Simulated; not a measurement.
Consider the formal hydrolysis of the Si–B bond: `C[SiH]([SiH3])BN` + H₂O → `C[SiH](O)[SiH3]` + `BN`.

Program: an electronic-structure code. Geometries: PBE0-D4/def2-TZVP. ΔE: electronic, gas phase. CCSD(T)/CBS adds triple-zeta CCSD(T) − MP2 to the extrapolated MP2 energy (def2 sets, frozen cores). This one scheme is used for every species. Functionals use def2-TZVPP. One conformer a species, not always the lowest.

```json
{"level": "PBE0", "ΔE (kcal/mol)": "-21.6"}
{"level": "HF/def2-QZVPP", "ΔE (kcal/mol)": "-31.0"}
```

Question: What does CCSD(T)/CBS give? (Best estimate.)

Answer: Computed: -23.2 kcal/mol. The listed levels differ from it by 1.6, -7.8 kcal/mol.

Largest T1 diagnostic among the species: 0.013.

In def2-TZVPP, CCSD(T) changes the Hartree–Fock value by +7.3 kcal/mol (the triples alone add +1.0 kcal/mol) and MP2 changes it by +6.2 kcal/mol. The D4 term adds +1.4 kcal/mol with B3LYP and +0.9 kcal/mol with PBE0; it sums over pairs of atoms, weighted by their polarisabilities, and B3LYP, whose exchange is more repulsive, gets the larger term.

B3LYP here is the variant with VWN-RPA as its local correlation; programs differ in this.

CCSD(T)/CBS has its own doubt, a few kJ/mol and more with outer-core shells, so smaller differences from it don't rank the levels.

Wall times of runs on species here (3 to 15 atoms): PBE0-D4/def2-TZVPP single point (4 runs), 0.2 to 4 s each; CCSD(T)/def2-TZVPP single point (4 runs), 0.3 s to 16 min each. They ran on 2 to 4 threads of Arm Neoverse V2 (where recorded). Some hosts were shared, so the times are rough. The program was a development build.
